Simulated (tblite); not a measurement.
Compound: C7H7 (doublet state).
Cartesian coordinates in Å at the GFN2-xTB level; atoms count from 1:
```
atom  x, y, z in Å
C1    -3.8751   -0.3219    0.4980
C2    -2.6352   -0.2531    0.0279
C3    -1.4785   -0.1897   -0.4147
C4    -0.2110   -0.1115   -0.9039
C5     0.9034    0.0776   -0.1208
C6     2.2147    0.1764   -0.6529
C7     3.3148    0.3689    0.0917
H8    -4.0773   -0.2356    1.5521
H9    -4.7129   -0.4654   -0.1631
H10   -0.0864   -0.2024   -1.9782
H11    0.7823    0.1593    0.9510
H12    2.3094    0.0928   -1.7291
H13    3.2575    0.4616    1.1634
H14    4.2936    0.4425   -0.3485
```

Computed values, GFN2-xTB/tblite, gas phase, harmonic and unscaled. The method is semi-empirical: single wavenumbers can be off by several per cent or more. One conformer, not necessarily the lowest. Open shells enter through the occupations alone, without spin polarisation, and single modes of such species can be off by tens of per cent.

Harmonic wavenumbers (cm⁻¹): 80.7, 98.7, 164.1, 241.0, 269.1, 271.4, 366.5, 429.2, 429.9, 490.3, 603.4, 751.9, 780.7, 848.0, 909.2, 910.6, 958.6, 969.2, 1006.8, 1191.3, 1217.2, 1249.8, 1291.6, 1354.8, 1396.8, 1437.4, 1544.2, 1605.8, 2129.2, 3012.4, 3044.9, 3071.8, 3088.5, 3105.7, 3106.5, 3138.2.

A = 19591, B = 888.1, C = 849.6 MHz; mass 91.055 u (most abundant isotopes); point group Cs, symmetry number 1; spin multiplicity 2.

What is the zero-point energy?

Half the sum of the wavenumbers: 23283 cm⁻¹ = 66.57 kcal/mol.

Entropy at 200 K, 1 bar (ideal gas, RRHO, classical rotation)?

Translation 37.48, rotation 26.29, vibration 12.57, spin (R ln 2) 1.38: S = 77.7 cal/(mol K).

And Cp and H(200 K) − H(0)?

Cp = 23.64 cal/(mol K), of which vibrations give 15.69 (their classical limit is 36 R = 71.5); H(200 K) − H(0) = 3.07 kcal/mol without the zero-point energy, 1.48 from vibrations.

Blend soft modes into free rotors: weight 1/[1 + (100 cm⁻¹/ν̃)⁴] for the oscillator and the rest for a rotor with moment μB/(μ + B), μ = h/(8π²ν), B = 10⁻⁴⁴ kg m². What vibrational entropy results?

12.22 cal/(mol K) in place of 12.57, which changes −T·S at 200 K by +0.07 kcal/mol.

How do the functions run with temperature in this model?

```
 T (K)  S (cal/(mol K))  Cp (cal/(mol K))  H − H(0) (kcal/mol)  G − H(0) (kcal/mol)  ln q(vib)
    50             55.4              10.9                 0.45                -2.33       0.17
   100             64.4              15.5                 1.11                -5.33       0.83
298.15             88.5              31.0                 5.76               -20.64       4.46
373.15             96.1              36.2                 8.28               -27.57       5.90
   500            107.7              43.6                13.36               -40.50       8.32
   750            127.5              53.8                25.63               -69.99      12.89
  1000            144.0              60.6                39.99              -103.98      17.10
```

q(vib) and H(0) count from the zero-point level.

What must be added to the electronic energy to get the Gibbs energy at 200 K and 1 bar?

ZPE + [H(200 K) − H(0)] − T·S = 66.57 + 3.07 − 15.54 = 54.10 kcal/mol.

Which modes carry the vibrational entropy at 200 K?

80.7 cm⁻¹: 3.10; 98.7 cm⁻¹: 2.71; 164.1 cm⁻¹: 1.77; 241.0 cm⁻¹: 1.13; 269.1 cm⁻¹: 0.96; 271.4 cm⁻¹: 0.95 cal/(mol K); the other 30 give 1.97 together.

Hindered rotation and anharmonicity are outside this model. Other conformers, if any are populated, would add a mixing term that is left out.

Time: 1.6 s wall, 0.99 s CPU. Hardware: one thread, Intel Xeon at 2.50 GHz (x86_64), shared host with 64 logical CPUs at a one-minute load of 57. This covers the Hessian and the dipole derivatives.
